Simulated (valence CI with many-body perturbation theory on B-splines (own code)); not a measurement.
# E1 transitions of Ds⁷⁶⁺

Computed by valence CI with perturbative core correlation (CI+MBPT): six valence electrons over a frozen Dirac-Fock core [Ar] 3d10, a basis of 9 s, 9 p, 8 d, 6 f, 3 g, 1 h functions for each j, with the one-electron correlation potential Σ1, the two-electron term Σ2, the three-electron term Σ3, Breit, model QED; selected CI, second order for the rest, scaled by the run's own slope (own B-spline code, finite nucleus).

No measured spectrum was set against this ion. As an estimate, large intervals hold to a few tenths of a per cent, small ones and those within an open d or f shell to about a per cent. Among the levels kept, up to 900 cm⁻¹ of a level comes from second order outside the variational space, and about a tenth of that is noise between levels of different J, which matters for small intervals.

Lines 1 to 50 of 171 in falling wavelength, among levels below 9404.7 × 10³ cm⁻¹, chosen from the strongest by gf and those to the six lowest levels. Wavelengths and rates use the calculated energies. Electric multipoles are in the length gauge with retardation, E1 and E2 with the static RPA response of the core. Weak lines are less certain than strong ones. Lines between different terms over intervals too small for the method are left out, as are lines whose strength nearly cancels. The highest levels of a list are the least certain.

Levels are named by their leading jj configuration (3d3/2^4 stands for four electrons in 3d with j = 3/2), which in mixed levels can hold well under half, so a name can repeat and another be missing. Letters in brackets count levels of one name in rising energy.

```
λ vac (Å)                               Upper                           Lower   A (s⁻¹)  S (a.u.)
    60.15            (4s 4p1/2^2 4p3/2^3) J=2        (4s^2 4p1/2 4p3/2^3) J=2  3.60e+10  1.93e-02
    58.04            (4s 4p1/2^2 4p3/2^3) J=2        (4s^2 4p1/2 4p3/2^3) J=1  4.76e+10  2.30e-02
    57.39      (4s^2 4p1/2^2 4d3/2 4f5/2) J=2        (4s^2 4p1/2 4p3/2^3) J=2  5.39e+08  2.51e-04
    55.46      (4s^2 4p1/2^2 4d3/2 4f5/2) J=2        (4s^2 4p1/2 4p3/2^3) J=1  9.03e+08  3.80e-04
    54.51            (4s 4p1/2^2 4p3/2^3) J=1        (4s^2 4p1/2 4p3/2^3) J=2  1.14e+11  2.72e-02
    52.77            (4s 4p1/2^2 4p3/2^3) J=1        (4s^2 4p1/2 4p3/2^3) J=1  2.38e+10  5.17e-03
    51.84      (4s^2 4p1/2^2 4d3/2 4f5/2) J=1        (4s^2 4p1/2 4p3/2^3) J=2  1.80e+09  3.72e-04
    50.30      (4s^2 4p1/2^2 4d3/2 4f5/2) J=3  (4s^2 4p1/2^2 4p3/2 4f7/2) J=4  1.37e+09  6.04e-04
    46.36      (4s^2 4p1/2^2 4d3/2 4f5/2) J=4  (4s^2 4p1/2^2 4p3/2 4f5/2) J=4  1.47e+10  6.50e-03
    45.58            (4s 4p1/2^2 4p3/2^3) J=2  (4s^2 4p1/2^2 4p3/2 4f5/2) J=1  1.17e+09  2.74e-04
    45.14  (4s^2 4p1/2 4p3/2^2 4d3/2) J=2 [a]        (4s^2 4p1/2 4p3/2^3) J=2  1.63e+10  3.70e-03
    45.06      (4s^2 4p1/2 4p3/2^2 4d3/2) J=1        (4s^2 4p1/2 4p3/2^3) J=2  5.27e+10  7.14e-03
    44.91      (4s^2 4p1/2^2 4d3/2 4d5/2) J=3  (4s^2 4p1/2^2 4p3/2 4d5/2) J=3  9.54e+09  2.99e-03
    44.86      (4s^2 4p1/2^2 4d3/2 4d5/2) J=2  (4s^2 4p1/2^2 4p3/2 4d5/2) J=1  1.59e+10  3.54e-03
    44.46      (4s^2 4p1/2^2 4d3/2 4d5/2) J=4  (4s^2 4p1/2^2 4p3/2 4d5/2) J=3  6.17e+09  2.41e-03
    44.01  (4s^2 4p1/2 4p3/2^2 4d3/2) J=3 [a]        (4s^2 4p1/2 4p3/2^3) J=2  2.43e+10  7.15e-03
    44.01      (4s^2 4p1/2^2 4d3/2 4d5/2) J=1  (4s^2 4p1/2^2 4p3/2 4d5/2) J=1  1.66e+10  2.10e-03
    43.98      (4s^2 4p1/2^2 4d3/2 4f5/2) J=2  (4s^2 4p1/2^2 4p3/2 4f5/2) J=1  3.08e+10  6.47e-03
    43.94      (4s^2 4p1/2^2 4p3/2 4d3/2) J=1      (4s^2 4p1/2^2 4p3/2^2) J=0  3.58e+10  4.50e-03
    43.93  (4s^2 4p1/2 4p3/2^2 4d3/2) J=2 [a]        (4s^2 4p1/2 4p3/2^3) J=1  7.20e+09  1.51e-03
    43.87      (4s^2 4p1/2 4p3/2^2 4d3/2) J=1        (4s^2 4p1/2 4p3/2^3) J=1  1.33e+10  1.66e-03
    43.86      (4s^2 4p1/2^2 4d3/2 4f7/2) J=3  (4s^2 4p1/2^2 4p3/2 4f7/2) J=2  4.49e+10  1.31e-02
    43.73      (4s^2 4p1/2^2 4d3/2 4f5/2) J=4  (4s^2 4p1/2^2 4p3/2 4f5/2) J=3  1.33e+10  4.95e-03
    43.73      (4s^2 4p1/2^2 4d3/2 4d5/2) J=2  (4s^2 4p1/2^2 4p3/2 4d5/2) J=3  2.74e+10  5.66e-03
    43.66      (4s^2 4p1/2 4p3/2^2 4d3/2) J=0        (4s^2 4p1/2 4p3/2^3) J=1  1.05e+11  4.33e-03
    43.30      (4s^2 4p1/2^2 4d3/2 4f5/2) J=3  (4s^2 4p1/2^2 4p3/2 4f5/2) J=4  2.46e+10  6.90e-03
    42.91      (4s^2 4p1/2^2 4d3/2 4f7/2) J=4  (4s^2 4p1/2^2 4p3/2 4f7/2) J=4  2.02e+10  7.08e-03
    42.90          (4s^2 4p1/2^2 4d3/2^2) J=2  (4s^2 4p1/2^2 4p3/2 4d3/2) J=3  4.00e+10  7.79e-03
    42.86          (4s^2 4p1/2^2 4d3/2^2) J=2  (4s^2 4p1/2^2 4p3/2 4d3/2) J=1  4.75e+10  9.23e-03
    42.84      (4s^2 4p1/2^2 4d3/2 4f7/2) J=2  (4s^2 4p1/2^2 4p3/2 4f7/2) J=2  2.61e+10  5.06e-03
    42.76      (4s^2 4p1/2^2 4d3/2 4f5/2) J=2  (4s^2 4p1/2^2 4p3/2 4f5/2) J=3  2.73e+10  5.26e-03
    42.67      (4s^2 4p1/2^2 4p3/2 4d3/2) J=2      (4s^2 4p1/2^2 4p3/2^2) J=2  5.15e+10  9.87e-03
    42.63      (4s^2 4p1/2^2 4d3/2 4f7/2) J=4  (4s^2 4p1/2^2 4p3/2 4f7/2) J=3  4.20e+10  1.45e-02
    42.56      (4s^2 4p1/2^2 4d3/2 4f7/2) J=4  (4s^2 4p1/2^2 4p3/2 4f7/2) J=5  2.68e+10  9.16e-03
    42.32      (4s^2 4p1/2^2 4d3/2 4d5/2) J=3  (4s^2 4p1/2^2 4p3/2 4d5/2) J=2  3.28e+10  8.58e-03
    42.10      (4s^2 4p1/2^2 4d3/2 4f7/2) J=3  (4s^2 4p1/2^2 4p3/2 4f7/2) J=4  3.67e+10  9.47e-03
    41.83          (4s^2 4p1/2^2 4d3/2^2) J=2  (4s^2 4p1/2^2 4p3/2 4d3/2) J=2  5.53e+10  9.98e-03
    41.79            (4s 4p1/2^2 4p3/2^3) J=1  (4s^2 4p1/2^2 4p3/2 4f5/2) J=2  4.79e+09  5.17e-04
    41.66  (4s^2 4p1/2 4p3/2^2 4d3/2) J=2 [b]        (4s^2 4p1/2 4p3/2^3) J=2  1.95e+10  3.48e-03
    41.66      (4s^2 4p1/2^2 4d3/2 4f7/2) J=5  (4s^2 4p1/2^2 4p3/2 4f7/2) J=4  3.81e+10  1.50e-02
    41.64      (4s^2 4p1/2^2 4p3/2 4d3/2) J=1      (4s^2 4p1/2^2 4p3/2^2) J=2  8.45e+10  9.03e-03
    41.64      (4s^2 4p1/2^2 4d3/2 4f5/2) J=3  (4s^2 4p1/2^2 4p3/2 4f5/2) J=2  4.22e+10  1.05e-02
    41.60      (4s^2 4p1/2^2 4p3/2 4d3/2) J=3      (4s^2 4p1/2^2 4p3/2^2) J=2  1.73e+10  4.31e-03
    41.33      (4s^2 4p1/2^2 4d3/2 4f7/2) J=5  (4s^2 4p1/2^2 4p3/2 4f7/2) J=5  6.29e+10  2.41e-02
    41.26      (4s^2 4p1/2^2 4d3/2 4d5/2) J=2  (4s^2 4p1/2^2 4p3/2 4d5/2) J=2  1.99e+09  3.44e-04
    41.20      (4s^2 4p1/2^2 4p3/2 4f5/2) J=2  (4s^2 4p1/2^2 4p3/2 4d5/2) J=1  8.26e+09  1.43e-03
    41.07      (4s^2 4p1/2^2 4d3/2 4d5/2) J=3  (4s^2 4p1/2^2 4p3/2 4d5/2) J=4  3.06e+10  7.32e-03
    41.00      (4s^2 4p1/2^2 4d3/2 4f5/2) J=3  (4s^2 4p1/2^2 4p3/2 4f5/2) J=3  3.06e+10  7.28e-03
    40.91      (4s^2 4p1/2^2 4d3/2 4f7/2) J=2  (4s^2 4p1/2^2 4p3/2 4f7/2) J=3  4.77e+10  8.07e-03
    40.86      (4s^2 4p1/2^2 4p3/2 4f5/2) J=3  (4s^2 4p1/2^2 4p3/2 4d5/2) J=3  2.36e+10  5.55e-03
```

The calculation behind this needed 19 min (wall time) on one thread of Intel Xeon at 2.3 GHz. The host was shared, so the time is rough.
